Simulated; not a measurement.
Values are calculated unless marked as measured or tabulated.
Species: Hs. Configuration: [Rn] 5f14 6d6 7s1 6f1 (not the ground configuration).

Code: a radial shooting solver on a logarithmic mesh with Libxc functionals. Model: scalar-relativistic Kohn-Sham, B86b exchange with PBE correlation, spin-polarised, spherical densities, finite nucleus; open shells are filled with parallel spins first (spin-orbit coupling, left out, can overturn this in heavy ions); Fermi nuclear charge, rms radius 5.97 fm (estimated from 0.836 A^(1/3) + 0.57 fm).

Energy parts (eV):
total: -1157225.36
kinetic: 1486258.91
electron-nucleus: -3042783.06
Hartree: 416676.37
exchange-correlation: -17377.58

Orbitals (lengths in bohr, moments of r in powers of bohr; <r^-3> diverges for s and p1/2; r(90%) holds 90 % of the orbital's charge):
orbital  occ.  eigenvalue (eV)     <r^-3>  r(90%)      <r^2>
1s up       1        -174143.3          -  0.0199  0.0001598
1s down     1        -174143.3          -  0.0199  0.0001598
2s up       1        -34825.46          -  0.0696   0.002334
2s down     1        -34825.35          -  0.0696   0.002334
2p up       3        -26835.27      97450  0.0717   0.002340
2p down     3        -26835.17      97450  0.0717   0.002340
3s up       1        -9236.565          -   0.169    0.01511
3s down     1        -9236.525          -   0.169    0.01511
3p up       3        -7092.114      25240   0.185    0.01764
3p down     3        -7092.073      25240   0.185    0.01764
3d up       5        -5685.415       2337   0.175    0.01498
3d down     5        -5685.340       2337   0.175    0.01498
4s up       1        -2581.819          -   0.350    0.06770
4s down     1        -2581.727          -   0.350    0.06770
4p up       3        -1886.695       7202   0.392    0.08395
4p down     3        -1886.611       7202   0.392    0.08395
4d up       5        -1350.792      625.6   0.413    0.09053
4d down     5        -1350.691      625.6   0.413    0.09053
4f up       7        -838.0170      146.4   0.408    0.08286
4f down     7        -837.9216      146.4   0.408    0.08286
5s up       1        -644.1756          -   0.685     0.2657
5s down     1        -643.9556          -   0.686     0.2657
5p up       3        -415.7559       1989   0.793     0.3520
5p down     3        -415.5646       1989   0.793     0.3520
5d up       5        -224.5320      149.9   0.920     0.4597
5d down     5        -224.3404      149.9   0.919     0.4592
5f up       7         -49.3348      23.28    1.23     0.7607
5f down     7         -48.8748      23.48    1.22     0.7491
6s up       1        -111.2018          -    1.45      1.178
6s down     1        -110.2564          -    1.44      1.165
6p up       3         -54.2080      347.4    1.87      1.895
6p down     3         -52.3177      358.5    1.84      1.857
6d up       5         -12.2837      12.79    3.02      4.576
6d down     1          -9.4824      13.02    3.10      4.756
6f up       1          -0.4830  0.0006049    22.5      294.1
7s up       1         -14.1795          -    3.76      7.605

The highest occupied level is 6f up at -0.483 eV. Spin moment in Bohr magnetons: 6.

Empty levels of this run are not shown, since the potential may be unsettled where no density lies.

Run time: the run behind this took 1 s (wall time) on one thread (processor not recorded).
